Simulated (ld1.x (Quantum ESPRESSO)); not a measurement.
Logarithmic derivatives: Ni (Z = 28), RRKJ

* Element: nickel
* Generator: ld1.x (Quantum ESPRESSO) 7.5
* Type: norm-conserving RRKJ (Kleinman–Bylander form)
* Functional: LDA (PZ)
* Relativity: fully relativistic
* Frozen core: [Ar]
* Valence charge: 10
* Reference configuration: 3d8.5 4s1.5 4p0
* Partial waves: 4p (bound, empty): rc 3.15 bohr; 3d (bound): rc 0.85 bohr; 4s (bound): rc 2.10 bohr
* Local potential: the s channel
* Core correction: a·sin(br)/r model core, default radius (core density twice the valence density)
* rho0: 0.001

Open shells are filled in proportion to 2j + 1 (rel_dist='average').

The phase is arctan(r·u′/u) with u = r·R(r), unwrapped; energies in Ry, scanned from -3 to 5 Ry. A pole is an energy at which the radial function vanishes at the test radius. The pseudo phase is shifted by a multiple of π to meet the all-electron one at the reference energy, and phase errors are pseudo minus all-electron; the curves can meet again beyond the range given. Levels narrower than the energy grid can be missing from the lists of poles.

```csv
channel,radius (bohr),reference energy (Ry),"poles, all-electron","poles, pseudo",unbroken range about the reference energy with phases within 0.05 rad,phase error 1 Ry above the reference energy (rad)
s,3.40,-0.39,"0.15, 4.28","0.15, 3.91",below 1.5,-0.003
p1/2,3.40,-0.08,0.85,0.85,the whole range,-0.000
p3/2,3.40,-0.08,0.88,0.87,below 2.4,-0.001
d3/2,3.40,-0.51,"-0.49, 2.19","-0.49, 2.49",below 0.4,+0.057
d5/2,3.40,-0.50,"-0.47, 2.20","-0.47, 2.49",below 0.5,+0.060
```

Phases in the d3/2 channel:

| E (Ry) | all-electron | pseudo |
| --- | --- | --- |
| -3.00 | 1.405 | 1.406 |
| -2.76 | 1.399 | 1.399 |
| -2.52 | 1.391 | 1.391 |
| -2.28 | 1.383 | 1.383 |
| -2.04 | 1.373 | 1.373 |
| -1.80 | 1.361 | 1.361 |
| -1.56 | 1.347 | 1.347 |
| -1.32 | 1.328 | 1.329 |
| -1.08 | 1.303 | 1.304 |
| -0.84 | 1.262 | 1.264 |
| -0.60 | 1.083 | 1.086 |
| -0.36 | -1.823 | -1.821 |
| -0.12 | -1.926 | -1.921 |
| 0.12 | -2.029 | -2.016 |
| 0.36 | -2.200 | -2.168 |
| 0.60 | -2.575 | -2.476 |
| 0.84 | -3.387 | -3.155 |
| 1.08 | -4.091 | -3.922 |
| 1.32 | -4.392 | -4.296 |
| 1.56 | -4.537 | -4.471 |
| 1.80 | -4.622 | -4.569 |
| 2.04 | -4.682 | -4.633 |
| 2.28 | -4.729 | -4.680 |
| 2.52 | -4.771 | -4.717 |
| 2.76 | -4.814 | -4.750 |
| 3.00 | -4.862 | -4.782 |
| 3.24 | -4.925 | -4.814 |
| 3.48 | -5.020 | -4.850 |
| 3.72 | -5.204 | -4.894 |
| 3.96 | -5.688 | -4.953 |
| 4.20 | -6.756 | -5.043 |
| 4.44 | -7.340 | -5.207 |
| 4.68 | -7.549 | -5.581 |
| 4.92 | -7.650 | -6.441 |

Run time: the calculation behind this needed 1.9 s of wall time on one thread (processor not recorded).
